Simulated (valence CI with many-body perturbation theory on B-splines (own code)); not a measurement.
The numbers below are computed, except where a source is named.
**Sensitivity of CI+MBPT for Ca5+**

Method: valence CI with perturbative core correlation (CI+MBPT): five valence electrons over a frozen Dirac-Fock core [Ne], radial functions for each j: 6 s, 6 p, 5 d, 3 f, 1 g, with the one-electron correlation potential Σ1 (screened to all orders), the two-electron term Σ2, the three-electron term Σ3, Breit, model QED; selected single and double excitations, second order for the rest, scaled by the run's own slope (own B-spline code, finite nucleus).

No measured levels were compared; by estimate levels hold to about 100 cm⁻¹ or 0.05 % of their energy and the worst to 300 or 400 cm⁻¹, as in measured light ions of charge 2 to 7. Among the levels kept, up to 1400 cm⁻¹ of a level comes from second order outside the variational space, and about a tenth of that is noise between levels of different J, which matters for small intervals.

The reference run has the lowest level 3s²3p³ ⁴S°_3/2 and an ionisation energy of 107.621 eV. Its largest variational space holds 9997 state functions.

Names give the largest LS component (configuration and term), which can be under half, so a name can repeat, a term be missing and a line seem to break the LS rules; names also repeat where a configuration has a term twice.

Changed runs:
A. core polarisation of operators on → off
B. logarithmic knot step 0.27 → 0.4; scale of Σ1 1 → 0
C. orbitals per symmetry with explicit Σ2 and valence Breit (the others get mean screening factors) 5 → 4
D. logarithmic knot step 0.27 → 1.1 (bad on purpose)

Excitation energies of the reference run in cm⁻¹, and shifts in cm⁻¹:

```
                 Level  Reference  A       B       C       D
        3s²3p³ ²D°_3/2      27222  0     -60    +3.6     +36
        3s²3p³ ²D°_5/2      27630  0     -70    +4.1     +38
        3s²3p³ ²P°_1/2      45087  0     -96    +3.3     +30
        3s²3p³ ²P°_3/2      45637  0    -109    +3.7     +31
          3s3p⁴ ⁴P_5/2     155721  0    -0.9    -0.9   -1721
          3s3p⁴ ⁴P_3/2     157700  0     -26    -1.0   -1713
          3s3p⁴ ⁴P_1/2     158766  0     -38    -1.8   -1711
          3s3p⁴ ²D_3/2     193464  0     -97    +0.6   -1484
          3s3p⁴ ²D_5/2     193660  0    -103    +1.3   -1486
       3s²3p²3d ²P_3/2     222959  0    -165    -0.5    -865
       3s²3p²3d ²P_1/2     224997  0    -188    -0.4    -884
          3s3p⁴ ²S_1/2     234366  0    -200    +1.1   -1439
Ionisation energy (eV)    107.621  0  -0.378  +0.006  +0.031
```

No effect on these energies: A.

Timing: 5 timed runs behind this took 23 to 26 s of wall time each (median 25 s), on one thread of Intel Xeon 6975P-C (Granite Rapids). The hosts were shared, so the times are rough.
